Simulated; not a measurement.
Problem. Species: Pa V. Configuration: [Rn] 5f1 (the NIST ground configuration). All-electron calculation, Dirac Kohn-Sham, PBE, spin-unpolarised, spherical densities, point nucleus; open shells are shared between the two j in proportion to 2j + 1; speed of light set to 685.18 atomic units (5 times the physical value, a model run). Program: a radial shooting solver on a logarithmic mesh with Libxc functionals. Some entries of the table are withheld. Estimate them.

orbital      occ.  eigenvalue (eV)  r(max) (bohr)  <r^2> (bohr^2)
1s1/2           2        -98681.73        0.01094       0.0003652
2s1/2           2        -17143.23        0.05935        0.005605
2p1/2           2        -16578.12        0.04584        0.004109
2p3/2           4        -16471.70        0.04614        0.004155
3s1/2           2        -4329.453         0.1608         0.03392
3p1/2           2        -4054.554         0.1506         0.03095
3p3/2           4        -4030.569         0.1512         0.03118
3d3/2           4        -3519.646         0.1179         0.02361
3d5/2           6        -3513.051         0.1180         0.02368
4s1/2           2        -1111.455         0.3514          0.1534
4p1/2           2        -985.3298         0.3482          0.1542
4p3/2           4        -979.1939         0.3494          0.1553
4d3/2           4        -745.4590         0.3371          0.1548
4d5/2           6        -743.9262         0.3375          0.1552
4f5/2           6        -421.5434         0.2876          0.1482
4f7/2           8        -421.1072         0.2877          0.1483
5s1/2           2        -270.9176         0.7270          0.6553
5p1/2           2        -222.6105         0.7503          0.7171
5p3/2           4        -221.1727         0.7527          0.7219
5d3/2           4        -137.5503         0.8124          0.9087
5d5/2           6        -137.2545         0.8133          0.9107
6s1/2           2         -69.7222            (1)           3.042
6p1/2           2         -55.4173            (2)           3.686
6p3/2           4         -55.1524            (3)           3.711
5f5/2    0.428571         -44.4699          1.017           1.909
5f7/2    0.571429         -44.4276          1.017           1.912

Solution. 
(1) 6s1/2 r(max) (bohr): 1.541
(2) 6p1/2 r(max) (bohr): 1.673
(3) 6p3/2 r(max) (bohr): 1.679

Timing: the run behind this took 0.19 s (wall time) on one thread (processor not recorded).
